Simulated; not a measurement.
Reactions of BH₃O₂Te, SMILES `OB(O)[TeH]`.

Calculated with an electronic-structure code (gas phase, PBE0-D4/def2-TZVP geometries, no zero-point term in ΔE). CCSD(T)/CBS is the MP2 limit (def2-TZVPP, def2-QZVPP) plus CCSD(T) − MP2 in def2-TZVPP, frozen cores. This one scheme is used for every species, atoms too. DFT in def2-TZVPP. No spin–orbit coupling; open shells (•) take unrestricted orbitals. def2 core potentials past Kr. For Br, Sb, Se, Te outer-core shells are correlated without core-valence functions, so the limit isn't a true one: a few kJ/mol of doubt a bond, and 10 to 20 or more in all where bonds break to atoms. Scalar relativity is left out up to krypton. One conformer a species, not always the lowest.

```
                                                    reaction  ωB97X-V (kcal/mol)  ωB97M-V (kcal/mol)  HF/CBS(def2) (kcal/mol)  CCSD(T)/CBS(def2) (kcal/mol)
                    `OB(O)[TeH]` + `CCS` → `CCSB(O)O` + H₂Te                -8.2                -8.0                     -7.6                          -6.8
             `OB(O)[TeH]` + `CC[TeH]` → `CC[Te]B(O)O` + H₂Te                -2.1                -2.2                     -0.1                          -1.9
         `OB(O)[TeH]` + `CC[SeH]` → `CC([SeH])[TeH]` + `OBO`                16.6                16.3                     18.8                          14.7
              `OB(O)[TeH]` + stibine → `[SbH2][TeH]` + `OBO`               -11.3               -11.6                    -15.0                         -12.7
`OB(O)[TeH]` + `F[C](F)F`• → `OB(O)[Te]`• + trifluoromethane               -39.5               -42.1                    -41.2                         -39.6
                 `OB(O)[TeH]` + `CCF` → `CC(F)[TeH]` + `OBO`                17.8                17.7                     19.5                          17.4
                       `OB(O)[TeH]` + HBr → `OB(O)Br` + H₂Te               -11.0               -11.1                    -13.2                          -9.7
                       `OB(O)[TeH]` + H• → `OB(O)[Te]`• + H₂               -35.6               -37.4                    -36.2                         -35.3
                        `OB(O)[TeH]` + H–F → `OB(O)F` + H₂Te               -27.4               -27.5                    -34.5                         -24.4
```

Largest T1 diagnostic: 0.014, for `F[C](F)F`•.

Wall-clock times of runs on species here (2 to 13 atoms): PBE0-D4/def2-TZVPP single point (21 runs), 0.05 to 8.5 s each on 2 to 4 threads, plus one NVIDIA H100 GPU for 2 of the runs; CCSD(T)/def2-QZVPP single point (7 runs), 0.15 to 44 s each on 2 to 4 threads, plus one NVIDIA H100 GPU for one of the runs; PBE0-D4/def2-TZVP relaxation (21 runs), 0.15 to 64 s each on 2 to 4 threads, plus one NVIDIA H100 GPU for 2 of the runs; PBE0-D4/def2-TZVP vibrational analysis (18 runs), 0.15 s to 4.3 min each on 2 to 4 threads. They ran on various AMD EPYC, Arm Neoverse and Intel Xeon processors (where recorded). Some hosts and some GPUs were shared, and the program was a development build.
